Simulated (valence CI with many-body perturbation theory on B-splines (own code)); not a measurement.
# E1 transitions of Bk⁸⁹⁺

Computed by configuration interaction combined with many-body perturbation theory (CI+MBPT): six valence electrons over a frozen Dirac-Fock core [He], radial functions for each j: 9 s, 9 p, 8 d, 6 f, 3 g, 1 h, with the one-electron correlation potential Σ1 (screened to all orders), the two-electron term Σ2, the three-electron term Σ3, Breit, model QED; selected single and double excitations, second order for the rest, scaled by the run's own slope (own B-spline code, finite nucleus).

The last digits are not significant, and no measured levels were compared; by estimate large intervals hold to a few tenths of a per cent, small ones and those within an open d or f shell to about a per cent. Among the levels kept, up to 1800 cm⁻¹ of a level comes from second order outside the variational space, and about a tenth of that is noise between levels of different J, which matters for small intervals.

Lines 1 to 50 of 219 in falling wavelength, among levels below 20887 eV, chosen from the strongest by gf and those to the six lowest levels. Wavelengths and rates use the calculated energies. Electric multipoles are in the length gauge with retardation, E1 and E2 with the static RPA response of the core. Weak lines are less certain than strong ones. Lines between different terms over intervals too small for the method are left out, as are lines whose strength nearly cancels. The highest levels of a list are the least certain.

Levels are named by their leading jj configuration (3d3/2^4 stands for four electrons in 3d with j = 3/2), which in mixed levels can hold well under half, so a name can repeat and another be missing. Letters in brackets count levels of one name in rising energy.

```
λ vac (Å)                               Upper                               Lower   A (s⁻¹)  S (a.u.) with core polarisation  S without
    121.4      (2s^2 2p1/2^2 2p3/2 3d3/2) J=1      (2s^2 2p1/2^2 2p3/2 3p3/2) J=0  2.52e+08                         6.68e-04   6.68e-04
    98.95      (2s^2 2p1/2^2 2p3/2 3d3/2) J=2      (2s^2 2p1/2^2 2p3/2 3p3/2) J=2  5.04e+08                         1.21e-03   1.21e-03
    92.37  (2s 2p1/2^2 2p3/2^2 3p1/2) J=1 [a]         (2s 2p1/2^2 2p3/2^2 3s) J=0  3.59e+09                         4.18e-03   4.19e-03
    91.89      (2s^2 2p1/2^2 2p3/2 3d3/2) J=3      (2s^2 2p1/2^2 2p3/2 3p3/2) J=2  2.45e+08                         6.58e-04   6.58e-04
    87.31      (2s^2 2p1/2^2 2p3/2 3d3/2) J=1      (2s^2 2p1/2^2 2p3/2 3p3/2) J=2  1.15e+09                         1.14e-03   1.14e-03
    80.84      (2s 2p1/2^2 2p3/2^2 3p1/2) J=3     (2s 2p1/2^2 2p3/2^2 3s) J=2 [a]  8.98e+09                         1.64e-02   1.64e-02
    79.56  (2s 2p1/2^2 2p3/2^2 3p1/2) J=2 [a]     (2s 2p1/2^2 2p3/2^2 3s) J=2 [a]  3.63e+09                         4.52e-03   4.52e-03
    79.50  (2s^2 2p1/2 2p3/2^2 3p1/2) J=2 [a]     (2s^2 2p1/2 2p3/2^2 3s) J=2 [b]  5.20e+08                         6.45e-04   6.45e-04
    74.17  (2s^2 2p1/2 2p3/2^2 3p1/2) J=1 [a]     (2s^2 2p1/2 2p3/2^2 3s) J=1 [a]  3.54e+09                         2.14e-03   2.14e-03
    73.99      (2s^2 2p1/2^2 2p3/2 3d3/2) J=2      (2s^2 2p1/2^2 2p3/2 3p3/2) J=1  1.34e+09                         1.34e-03   1.34e-03
    73.69      (2s^2 2p1/2 2p3/2^2 3p1/2) J=3     (2s^2 2p1/2 2p3/2^2 3s) J=2 [b]  1.20e+10                         1.66e-02   1.66e-02
    73.28      (2s^2 2p1/2^2 2p3/2 3d3/2) J=2      (2s^2 2p1/2^2 2p3/2 3p3/2) J=3  1.04e+09                         1.01e-03   1.01e-03
    72.68  (2s^2 2p1/2 2p3/2^2 3p1/2) J=2 [a]         (2s^2 2p1/2 2p3/2^2 3s) J=3  5.16e+09                         4.89e-03   4.89e-03
    72.20  (2s 2p1/2^2 2p3/2^2 3p1/2) J=1 [b]     (2s 2p1/2^2 2p3/2^2 3s) J=2 [b]  1.91e+10                         1.07e-02   1.07e-02
    71.89  (2s 2p1/2^2 2p3/2^2 3p1/2) J=2 [b]     (2s 2p1/2^2 2p3/2^2 3s) J=2 [b]  1.17e+10                         1.07e-02   1.07e-02
    71.43  (2s^2 2p1/2 2p3/2^2 3p1/2) J=2 [a]     (2s^2 2p1/2 2p3/2^2 3s) J=1 [a]  8.50e+09                         7.64e-03   7.65e-03
    70.28  (2s^2 2p1/2 2p3/2^2 3p1/2) J=1 [b]     (2s^2 2p1/2 2p3/2^2 3s) J=1 [b]  1.68e+10                         8.65e-03   8.65e-03
    69.33      (2s^2 2p1/2^2 2p3/2 3d3/2) J=3      (2s^2 2p1/2^2 2p3/2 3p3/2) J=3  3.91e+09                         4.50e-03   4.50e-03
    69.16      (2s^2 2p1/2^2 2p3/2 3p1/2) J=2         (2s^2 2p1/2^2 2p3/2 3s) J=1  1.35e+10                         1.10e-02   1.10e-02
    69.12  (2s^2 2p1/2 2p3/2^2 3p1/2) J=1 [b]         (2s^2 2p1/2 2p3/2^2 3s) J=0  8.97e+09                         4.38e-03   4.38e-03
    68.95      (2s^2 2p1/2^2 2p3/2 3p1/2) J=1         (2s^2 2p1/2^2 2p3/2 3s) J=1  4.71e+09                         2.29e-03   2.29e-03
    67.80      (2s^2 2p1/2 2p3/2^2 3p1/2) J=3         (2s^2 2p1/2 2p3/2^2 3s) J=3  1.26e+10                         1.35e-02   1.35e-02
    67.28      (2s^2 2p1/2^2 2p3/2 3d3/2) J=1      (2s^2 2p1/2^2 2p3/2 3p3/2) J=1  8.10e+08                         3.65e-04   3.65e-04
    67.24  (2s 2p1/2^2 2p3/2^2 3p1/2) J=1 [b]     (2s 2p1/2^2 2p3/2^2 3s) J=1 [b]  5.06e+09                         2.28e-03   2.28e-03
    67.10  (2s^2 2p1/2 2p3/2^2 3p1/2) J=1 [a]     (2s^2 2p1/2 2p3/2^2 3s) J=2 [a]  2.39e+10                         1.07e-02   1.07e-02
    66.97  (2s 2p1/2^2 2p3/2^2 3p1/2) J=2 [b]     (2s 2p1/2^2 2p3/2^2 3s) J=1 [b]  1.54e+10                         1.14e-02   1.14e-02
    64.85  (2s^2 2p1/2 2p3/2^2 3p1/2) J=2 [a]     (2s^2 2p1/2 2p3/2^2 3s) J=2 [a]  1.27e+10                         8.56e-03   8.56e-03
    64.37      (2s^2 2p1/2^2 2p3/2 3p1/2) J=2         (2s^2 2p1/2^2 2p3/2 3s) J=2  1.72e+10                         1.13e-02   1.13e-02
    64.19      (2s^2 2p1/2^2 2p3/2 3p1/2) J=1         (2s^2 2p1/2^2 2p3/2 3s) J=2  2.83e+10                         1.11e-02   1.11e-02
    63.98  (2s 2p1/2^2 2p3/2^2 3p1/2) J=1 [a]     (2s 2p1/2^2 2p3/2^2 3s) J=1 [a]  2.39e+10                         9.26e-03   9.26e-03
    63.69      (2s^2 2p1/2^2 2p3/2 3d3/2) J=0      (2s^2 2p1/2^2 2p3/2 3p3/2) J=1  5.81e+09                         7.41e-04   7.41e-04
    62.94      (2s 2p1/2^2 2p3/2^2 3p1/2) J=0     (2s 2p1/2^2 2p3/2^2 3s) J=1 [a]  3.68e+10                         4.53e-03   4.53e-03
    61.89      (2s 2p1/2^2 2p3/2^2 3p1/2) J=3         (2s 2p1/2^2 2p3/2^2 3s) J=3  1.79e+10                         1.46e-02   1.46e-02
    61.13  (2s 2p1/2^2 2p3/2^2 3p1/2) J=2 [a]         (2s 2p1/2^2 2p3/2^2 3s) J=3  3.16e+10                         1.78e-02   1.78e-02
    60.94      (2s^2 2p1/2 2p3/2^2 3p1/2) J=3     (2s^2 2p1/2 2p3/2^2 3s) J=2 [a]  4.28e+08                         3.35e-04   3.35e-04
    50.88  (2s^2 2p1/2 2p3/2^2 3p1/2) J=2 [b]     (2s^2 2p1/2 2p3/2^2 3s) J=2 [b]  1.45e+10                         4.70e-03   4.70e-03
    48.00      (2s^2 2p1/2 2p3/2^2 3p1/2) J=0     (2s^2 2p1/2 2p3/2^2 3s) J=1 [b]  8.80e+10                         4.80e-03   4.80e-03
    48.00  (2s^2 2p1/2 2p3/2^2 3p1/2) J=2 [b]         (2s^2 2p1/2 2p3/2^2 3s) J=3  4.77e+10                         1.30e-02   1.30e-02
    47.45  (2s^2 2p1/2 2p3/2^2 3p1/2) J=2 [b]     (2s^2 2p1/2 2p3/2^2 3s) J=1 [a]  1.38e+10                         3.64e-03   3.64e-03
    44.46  (2s^2 2p1/2 2p3/2^2 3p1/2) J=2 [b]     (2s^2 2p1/2 2p3/2^2 3s) J=2 [a]  1.22e+10                         2.65e-03   2.65e-03
    39.44  (2s 2p1/2^2 2p3/2^2 3p1/2) J=1 [b]     (2s 2p1/2^2 2p3/2^2 3s) J=2 [a]  5.40e+09                         4.90e-04   4.90e-04
    39.35  (2s 2p1/2^2 2p3/2^2 3p1/2) J=2 [b]     (2s 2p1/2^2 2p3/2^2 3s) J=2 [a]  3.33e+09                         5.00e-04   5.01e-04
    26.29      (2s^2 2p1/2^2 2p3/2 3d5/2) J=2      (2s^2 2p1/2^2 2p3/2 3p3/2) J=2  1.85e+11                         8.28e-03   8.28e-03
    26.25      (2s^2 2p1/2^2 2p3/2 3d5/2) J=1      (2s^2 2p1/2^2 2p3/2 3p3/2) J=0  2.65e+11                         7.11e-03   7.11e-03
    26.23      (2s 2p1/2^2 2p3/2^2 3p1/2) J=3  (2s^2 2p1/2 2p3/2^2 3p1/2) J=2 [b]  2.26e+10                         1.41e-03   1.41e-03
    26.09  (2s 2p1/2^2 2p3/2^2 3p1/2) J=2 [a]  (2s^2 2p1/2 2p3/2^2 3p1/2) J=2 [b]  1.47e+10                         6.45e-04   6.46e-04
    25.25      (2s^2 2p1/2^2 2p3/2 3d5/2) J=3      (2s^2 2p1/2^2 2p3/2 3p3/2) J=2  4.80e+11                         2.67e-02   2.67e-02
    24.87      (2s^2 2p1/2^2 2p3/2 3d5/2) J=4      (2s^2 2p1/2^2 2p3/2 3p3/2) J=3  6.17e+11                         4.21e-02   4.21e-02
    24.21      (2s^2 2p1/2^2 2p3/2 3d5/2) J=1      (2s^2 2p1/2^2 2p3/2 3p3/2) J=2  3.21e+10                         6.74e-04   6.74e-04
    24.13      (2s^2 2p1/2^2 2p3/2 3d5/2) J=2      (2s^2 2p1/2^2 2p3/2 3p3/2) J=1  4.20e+11                         1.46e-02   1.46e-02
```

The calculation behind this took 4.7 min on one thread of Intel Xeon at 2.3 GHz. The host was shared, so the time is rough.
